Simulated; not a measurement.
A set of 12 reactions (group exchange), with CCSD(T)/CBS values in kJ/mol:

```
                                                               reaction     ΔE
                        `N=C(Cl)C=O` + GeH₄ → `N=[C](Cl)[GeH3]` + `C=O`   15.7
`[CH3][Ge]([CH3])([F])[Cl]` + SiH₄ → `[CH3][Ge]([F])([SiH3])[Cl]` + CH₄  -16.1
                   `[BH2][SnH2][CH3]` + `BF` → `[BH2][SnH2][BH]F` + CH₄  -10.6
                          `CB(C)C` + `C/C=C\CC` → `C/C=C(/C)CC` + `CBC`   38.1
 `[CH3][GeH]([F])[CH2]F` + `O[SiH3]` → `F[CH2][GeH]([F])[SiH3]` + CH₃OH  171.6
        `C[CH2][GeH]([F])[Cl]` + SiH₄ → `C[CH2][GeH]([SiH3])[Cl]` + H–F   47.8
                            `CBNC` + `CC[SiH3]` → `CB[SiH2]CC` + CH₃NH₂  174.7
                    `BC1=C(S)C1` + `CC(C)Cl` → `BC(C)(C)Cl` + `SC1=CC1`   41.2
                        `B[SiH](Cl)Br` + `C=C` → `C=C[SiH](Cl)Br` + BH₃  -27.7
              `C#[C][GeH2][OH]` + `NC=O` → `N[C](=O)[GeH2][OH]` + `C#C`   30.9
        `[CH3][GeH]([F])[CH2]F` + SiH₄ → `F[CH2][GeH]([F])[SiH3]` + CH₄  -18.2
      `N/C(O)=N\[SiH3]` + `OBN[SiH3]` → `OB([SiH3])N[SiH3]` + `N=C(N)O`   88.0
```

Isolated molecules relaxed with PBE0-D4/def2-TZVP; ΔE leaves out vibrations. CCSD(T)/CBS is the MP2 limit (def2-TZVPP, def2-QZVPP) plus CCSD(T) − MP2 in def2-TZVPP, frozen cores. This one scheme is used for every species. Double bonds are as drawn, so ΔE can hold a change between cis and trans. Functionals use def2-TZVPP. B3LYP here is the variant with VWN-RPA as its local correlation; programs differ in this. def2 core potentials past Kr. For Br, Ge, Sn outer-core shells are correlated without core-valence functions, which leaves a few kJ/mol of doubt a bond. Scalar relativity is left out up to krypton. One conformer a species, not always the lowest. Close contacts that the SMILES don't draw, and that count in the energies: Cl···B 2.09 Å in `BC(C)(C)Cl`; Br···B 2.50 Å in `B[SiH](Cl)Br`.

**Question.** Give the mean, mean absolute and largest difference (level minus CCSD(T)/CBS, kJ/mol) for: PBE-D4, r2SCAN-D4, PBE0-D4, ωB97X-V, r2SCAN, PBE0, B3LYP, HF/def2-TZVPP, MP2/def2-TZVPP, CCSD(T)/def2-TZVPP, HF/def2-QZVPP, SCS-MP2/def2-QZVPP, HF/CBS(def2), MP2/CBS(def2). (Best estimate.)

**Answer.** Computed: 
```tsv
level	mean	mean absolute	largest
PBE-D4	-5.1	11.7	27.5
r2SCAN-D4	0.7	6.8	13.9
PBE0-D4	-3.1	7.6	-18.6
ωB97X-V	0.6	3.2	14.0
r2SCAN	1.3	7.1	14.9
PBE0	-1.3	7.3	-18.0
B3LYP	2.9	7.7	19.5
HF/def2-TZVPP	9.3	14.6	38.1
MP2/def2-TZVPP	4.4	5.9	13.2
CCSD(T)/def2-TZVPP	1.6	2.3	5.9
HF/def2-QZVPP	9.7	15.1	40.4
SCS-MP2/def2-QZVPP	4.5	6.9	12.9
HF/CBS(def2)	9.7	15.2	40.8
MP2/CBS(def2)	2.8	4.6	13.9
```

The largest T1 diagnostic in the set is 0.016, for `NC=O` (customary mark 0.02).

CCSD(T)/CBS is a level of theory with its own doubt, and the functionals carry their triple-zeta basis error, so these figures describe this set and don't rank the functionals.

Wall times of runs on species here (2 to 18 atoms): PBE-D4/def2-TZVPP single point (42 runs), 0.2 to 8 s each on 2 to 4 threads, plus one NVIDIA H100 GPU for 2 of the runs; r2SCAN-D4/def2-TZVPP single point (42 runs), 0.5 to 13 s each on 2 to 4 threads, plus one NVIDIA H100 GPU for 2 of the runs; CCSD(T)/def2-QZVPP single point (10 runs), 0.75 to 87 s each on 2 threads, plus one NVIDIA H100 GPU for one of the runs; PBE0-D4/def2-TZVP relaxation (42 runs), 0.76 s to 1.8 min each on 2 to 4 threads, plus one NVIDIA H100 GPU for 6 of the runs; MP2/def2-QZVPP single point (31 runs), 3 to 40 s each on 2 to 4 threads, plus one NVIDIA H100 GPU for 6 of the runs; PBE0-D4/def2-TZVP vibrational analysis (32 runs), 1.2 s to 4.2 min each on 2 to 4 threads, plus one NVIDIA H100 GPU for one of the runs. They ran on various AMD EPYC, Arm Neoverse and Intel Xeon processors (where recorded). Some hosts and some GPUs were shared, and the program was a development build.
